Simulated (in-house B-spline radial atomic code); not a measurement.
Whole-atom quantities along the 20-electron series, configuration 1s2 2s2 2p6 3s2 3p6 3d3/2(2). Breit and QED terms are first order and not part of the total energy; the density at the nucleus is averaged over the nuclear charge. Computed with an all-electron radial atomic-structure program (B-spline basis): Dirac-Hartree-Fock, jj configuration that fills j = l - 1/2 first, finite nuclei.

| ion | Z | E/Z² (Eh) | Σ<r²> (bohr²) | n(0)/Z³ (bohr⁻³) | Lamb diamagnetic shielding (ppm) | repulsion over attraction | Breit energy (eV) | self-energy (eV) | vacuum polarisation (eV) |
| --- | --- | --- | --- | --- | --- | --- | --- | --- | --- |
| Os56+ | 76 | -2.4537 | 0.40635 | 3.478 | 7518.56 | 0.049166 | 448.71 | 420.26 | -78.176 |
| Ir57+ | 77 | -2.4625 | 0.39312 | 3.626 | 7658.78 | 0.04845 | 468.76 | 442.11 | -83.456 |
| Pt58+ | 78 | -2.4713 | 0.38048 | 3.7736 | 7801 | 0.047749 | 489.47 | 464.92 | -89.053 |
| Au59+ | 79 | -2.4802 | 0.36837 | 3.9329 | 7945.36 | 0.047062 | 510.85 | 488.73 | -95.002 |
| Hg60+ | 80 | -2.4892 | 0.35677 | 4.0958 | 8091.9 | 0.046389 | 532.93 | 513.58 | -101.31 |
| Tl61+ | 81 | -2.4982 | 0.34566 | 4.2728 | 8240.78 | 0.045728 | 555.71 | 539.53 | -108.02 |
| Pb62+ | 82 | -2.5073 | 0.335 | 4.4548 | 8392.02 | 0.04508 | 579.23 | 566.61 | -115.14 |
| Bi63+ | 83 | -2.5165 | 0.32478 | 4.6488 | 8545.77 | 0.044443 | 603.5 | 594.88 | -122.71 |
| Po64+ | 84 | -2.5258 | 0.31496 | 4.845 | 8702.06 | 0.043819 | 628.54 | 624.38 | -130.74 |
| At65+ | 85 | -2.5352 | 0.30553 | 5.0797 | 8861.28 | 0.043204 | 654.39 | 655.16 | -139.32 |
| Rn66+ | 86 | -2.5446 | 0.29647 | 5.249 | 9022.71 | 0.042602 | 681.01 | 687.25 | -148.27 |
| Fr67+ | 87 | -2.5542 | 0.28775 | 5.4954 | 9187.61 | 0.042008 | 708.5 | 720.76 | -157.94 |
| Ra68+ | 88 | -2.5639 | 0.27937 | 5.7452 | 9355.51 | 0.041424 | 736.85 | 755.75 | -168.18 |
| Ac69+ | 89 | -2.5738 | 0.27129 | 6.0522 | 9527.03 | 0.040848 | 766.12 | 792.31 | -179.19 |
| Th70+ | 90 | -2.5837 | 0.26352 | 6.2819 | 9701.09 | 0.040284 | 796.25 | 830.46 | -190.65 |
| Pa71+ | 91 | -2.5938 | 0.25602 | 6.6477 | 9879.79 | 0.039723 | 827.4 | 870.35 | -203.18 |
| U72+ | 92 | -2.604 | 0.2488 | 6.8762 | 10060.7 | 0.039177 | 859.41 | 912.01 | -216.06 |
| Np73+ | 93 | -2.6145 | 0.24183 | 7.3076 | 10247.3 | 0.038632 | 892.56 | 955.64 | -230.33 |
| Pu74+ | 94 | -2.625 | 0.23511 | 7.5672 | 10436 | 0.038101 | 926.61 | 1001.24 | -244.93 |
| Am75+ | 95 | -2.6357 | 0.22863 | 7.9521 | 10630.1 | 0.037573 | 961.8 | 1048.95 | -260.82 |
| Cm76+ | 96 | -2.6467 | 0.22235 | 8.451 | 10829.6 | 0.037048 | 998.18 | 1098.85 | -278.06 |
| Bk77+ | 97 | -2.6579 | 0.2163 | 8.9035 | 11033 | 0.036533 | 1035.65 | 1150.97 | -296.19 |
| Cf78+ | 98 | -2.6692 | 0.21045 | 9.3567 | 11241.2 | 0.036025 | 1074.28 | 1205.4 | -315.44 |
| Es79+ | 99 | -2.6807 | 0.20479 | 9.8621 | 11454.7 | 0.035521 | 1114.16 | 1262.27 | -336.06 |
| Fm80+ | 100 | -2.6925 | 0.19931 | 10.368 | 11673.4 | 0.035024 | 1155.28 | 1321.73 | -357.96 |
| Md81+ | 101 | -2.7045 | 0.19401 | 10.941 | 11898.3 | 0.034531 | 1197.76 | 1383.97 | -381.48 |

Q: With what power of Z does the column «vacuum polarisation (eV)» change over this range?

A: A fit of the logarithm of its size against log Z from Z = 76 to 101 has slope 5.56.

Time and hardware: 26 timed runs behind this needed 0.2 to 0.32 s of wall time each (median 0.29 s), on one thread (processor not recorded).
